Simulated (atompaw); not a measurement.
PBE PAW (atompaw) dataset for phosphorus, non-relativistic all-electron reference.

The input file (atompaw 4.2.0.5):

```
P 15
GGA-PBE loggrid 1500 logderivrange -3 5 201
3 3 0 0 0 0
3 1 3
0 0 0
c
c
v
c
v
1
1.75 1.50 1.70 1.55
y
-0.45
n
y
4.1
n
modrrkj vanderbiltortho sinc
bessel
1.75
1.20
1.75
1.75
PWSCFOUT
UPFDX 0.0125d0 UPFXMIN -7.d0 UPFZMESH 15.d0
END
```

Command:

```bash
atompaw < P.input > P.log
```

Output (summary file):

```
Completed calculations for P (AE)

 Exchange-correlation type: GGA, Perdew-Burke-Ernzerhof

 Radial integration grid is logarithmic
 r0 =   5.3031253E-04 h =   7.9546880E-03   n =      1500 rmax =   8.0000000E+01

 Non-relativistic calculation

 AEatom converged in  30 iterations
   nz     =  15.00
   delta  =       1.009731482603E-17

 All Electron Orbital energies:
  n  l      occupancy      energy
  1  0      2.0000000E+00 -1.5271589E+02
  2  0      2.0000000E+00 -1.2719752E+01
  3  0      2.0000000E+00 -1.0212851E+00
  2  1      6.0000000E+00 -9.1511441E+00
  3  1      3.0000000E+00 -4.0553194E-01

 Total energy
   Total                    :     -682.09396861710638

 ---
 Completed calculations for P (SC)

 Exchange-correlation type: GGA, Perdew-Burke-Ernzerhof

 Radial integration grid is logarithmic
 r0 =   5.3031253E-04 h =   7.9546880E-03   n =      1500 rmax =   8.0000000E+01

 Non-relativistic calculation

 SCatom converged in   1 iterations
   nz     =  15.00
   delta  =       2.403192677185E-19

 Valence Electron Orbital energies:
  n  l      occupancy      energy
   3  0      2.0000000E+00 -1.0212851E+00
   3  1      3.0000000E+00 -4.0553194E-01

 Total energy
   Total                    :     -682.09396861713356
   Valence                  :      -54.98930793953124

 PAW parameters:
       lmax =            1
         rc =    1.7567775706067623
        irc =         1020
   rc_shape =    1.5102767012112630
    rc_vloc =    1.7017424446380727
    rc_core =    1.5591216668406103
   Vloc: truncated form - Vps(r)=A.sin(qr)/r for r<rc
   Projector type: modified RKKJ projectors + Vanderbilt ortho.
   Sinc^2 compensation charge shape zeroed at   1.5103E+00

 Number of basis functions     4
 No.   n  nodes  l      Energy         Cp coeff         Occ
  1    3    2    0   -0.1021285E+01 -0.8248005E+00  0.2000000E+01
  2  999    3    0   -0.4500000E+00  0.8609005E+00  0.0000000E+00
  3    3    1    1   -0.4055319E+00 -0.1706815E+03  0.3000000E+01
  4  999    2    1    0.4100000E+01 -0.1465499E+00  0.0000000E+00

 Eigenvalues of overlap operator (in the basis of projectors):
    1        6.30824259E-03
    2        8.06823335E-03
    3        3.72088250E+00
    4        2.48384672E+01

 Orbital leakage outside PAW augmentation regions
   orb  is_core?  %out_of_sphere
   1 0    T           0.00
   2 0    T           0.03
   3 0    F          52.61
   2 1    T           0.06
   3 1    F          69.64

 Summary of PAW energies
   Total valence energy     :    -54.98930801982033
   Smooth energy            :     16.67658100233478
   One center               :    -71.66588902215511
   Smooth kinetic           :      4.55706534344158
   Vloc energy              :      2.06322101550352
   Smooth exch-corr         :     -3.47513349440048
   One-center xc            :    -42.37236781056588
```

The run took about 0.32 s on one core of a shared server CPU.
